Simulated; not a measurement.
IRb, charge -1, doublet, at the geometry of the source list (a state made from the parent by changing its charge; the spin is typed, not shown lowest) (core potentials on I, Rb) (a gas-phase anion, which may not be bound at this level).

Input for the program:
Input:
```yaml
crystal:
  periodic: [false, false, false]
  atoms:
    - {symbol: Rb, position_ang: [-1.08960000, -0.77400000, -0.92830000]}
    - {symbol: I, position_ang: [1.08960000, 0.77400000, 0.92830000]}
basis:
  gaussian:
    orbitals: def2-TZVP
hamiltonian:
  xc: pbe
total_charge: -1
magnetization: {spin_polarized: true, initial_magnetization: 1}
accuracy: high
```

**Question.** Predict the <S^2> from PBE/def2-TZVP run with an electronic-structure code.

**Answer.** 0.750

**Question.** Predict the total energy from PBE/def2-TZVP.

**Answer.** -321.8972 Eh

**Question.** Predict the number of basis functions from PBE/def2-TZVP.

**Answer.** 83

A gas-phase anion may not be bound at this level; its values then depend on the basis.
